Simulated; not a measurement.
C3H8Sn (`C=[CH][SnH2][CH3]`), 12 atoms. Total charge 0; spin multiplicity 1. Correlated methods include outer-core shells of Sn, which these sets cover unevenly. Sn takes the def2 core potential. All runs use 4 threads of an INTEL XEON PLATINUM 8581C on a shared host. Correlated methods freeze the cores.

(1) Give the basis size and wall time and peak host memory of each of these runs. RKS ωB97X-V/def2-TZVPP energy; RKS PBE0-D4/def2-SVP energy; RKS ωB97M-V/def2-SVP energy; direct RPA on PBE orbitals/def2-TZVPP energy; RKS ωB97M-V/def2-QZVPP energy; RKS ωB97M-V/def2-TZVPP energy and forces; RHF-CCSD(T)/def2-TZVPP energy; RKS BLYP-D4/def2-TZVPP energy; RKS r2SCANh-D4/def2-TZVPP energy; RKS PBE0-D4/def2-QZVPP energy; RKS PBE0-D4/def2-TZVP frequencies; RHF-MP2/def2-QZVPP energy. (Best estimate.)

Answers

(1) The program gave: Other jobs shared the machine, so times are rough.

```tsv
level	job	functions	wall time	peak host memory (GiB)
RKS PBE0-D4/def2-SVP	energy	108	0.75 s	0.26
RKS BLYP-D4/def2-TZVPP	energy	255	1.5 s	0.33
RKS ωB97M-V/def2-SVP	energy	108	2.2 s	0.36
RKS r2SCANh-D4/def2-TZVPP	energy	255	3 s	0.64
direct RPA on PBE orbitals/def2-TZVPP	energy	255	4.3 s	0.73
RKS ωB97X-V/def2-TZVPP	energy	255	4.7 s	0.78
RKS PBE0-D4/def2-QZVPP	energy	493	5 s	1.6
RKS ωB97M-V/def2-TZVPP	energy and forces	255	7 s	0.95
RKS ωB97M-V/def2-QZVPP	energy	493	11 s	2
RHF-MP2/def2-QZVPP	energy	493	16 s	3.1
RHF-CCSD(T)/def2-TZVPP	energy	255	96 s	6.3
RKS PBE0-D4/def2-TZVP	frequencies	191	110 s	0.51
```

Hardware for the timed runs behind this: 4 threads of Intel Xeon Platinum 8581C. The machines were shared with other jobs. The program was a development build.
